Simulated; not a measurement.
Coupled-cluster diagnostics for SiAu4.

Geometry of the singlet (r2SCAN-D4/def2-SVP):

```
atom    x (Å)    y (Å)    z (Å)
 Au1   1.5884   1.5063  -0.0593
 Au2  -1.1062  -0.4637  -1.8323
 Au3  -0.8245  -0.6125   1.9342
 Au4   0.9810  -1.2321  -0.1220
 Si5  -0.6387   0.8019   0.0794
```

In the def2 sets Au takes a core potential; there is no spin–orbit coupling. Correlated methods freeze 5 core orbitals; core or outer-core shells of Au are correlated, in sets that lack core-valence functions. The structure comes from a short search, and lower isomers may exist.

(1) Estimate the CCSD(T) correlation energy, the shares of MP2 and (T), T1 and the reference's ⟨S²⟩ for: charge 0, singlet, own geometry in def2-SVP; and the rough time on 4 threads of Intel Xeon Platinum 8259CL on a shared host.

Results:

(1) 
```json
{"state": "charge 0, singlet, own geometry", "basis": "def2-SVP", "correlation (eV)": "-41.853", "MP2 share (%)": "106.4", "(T) share (%)": "3.6", "T1": "0.023", "⟨S²⟩ (pure)": "0.00 (0.00)", "wall time": "2.7 min"}
```
Customary marks for T1 are 0.02 (closed shells), 0.045 (open shells) and about 0.05 (3d metals). T1 exceeds 0.02 in 1 of 1 rows and 0.045 in 0; the higher it lies, the less the single-reference result can be trusted.
